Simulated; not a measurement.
Q: Excited configurations of neutral neptunium: one electron is placed in a higher orbital outside [Rn] 5f4 6d1 7s1. The ground configuration is [Rn] 5f4 6d1 7s2. Calculated with a radial shooting solver on a logarithmic mesh with Libxc functionals: Dirac Kohn-Sham, LDA (Slater exchange, Perdew-Wang correlation), spin-unpolarised, spherical densities, finite nucleus; open shells fill j = l - 1/2 first; Fermi nuclear charge, rms radius 5.7436 fm. Excitation = E - E(ground); binding = E(ion) - E, where the ion is the core of charge +1; n* = 1/sqrt(2 binding) in atomic units, and the quantum defect is n - n*.

outer orbital  excitation (eV)  binding (eV)     n*  quantum defect  eigenvalue (eV)  <r> (bohr)
6f5/2                    6.028         0.933  3.818           2.182           -0.429       16.69
7p1/2                    2.794         4.168  1.807           5.193           -2.167       5.142
7f5/2                    6.303         0.658  4.547           2.453           -0.372       28.02

Estimate the row for 7d3/2.

A: excitation (eV) 5.446; binding (eV) 1.515; n* 2.996; quantum defect 4.004; eigenvalue (eV) -0.729; <r> (bohr) 11.29. The Delta-SCF ionisation energy is 6.961 eV (NIST Atomic Spectra Database: 6.266 eV, measured). Self-interaction in the functional shifts the binding energies and quantum defects, so they are the method's values and not measured ones. Spin polarisation and multiplet splitting are left out, so open shells lie too high by an amount that depends on their filling.

Beside tabulated values, note that spin-unpolarised runs miss the spin-polarisation part of the exchange energy of open shells.

Cost: 6 timed runs behind this needed 0.18 to 0.2 s of wall time each (median 0.19 s), on one thread (processor not recorded).
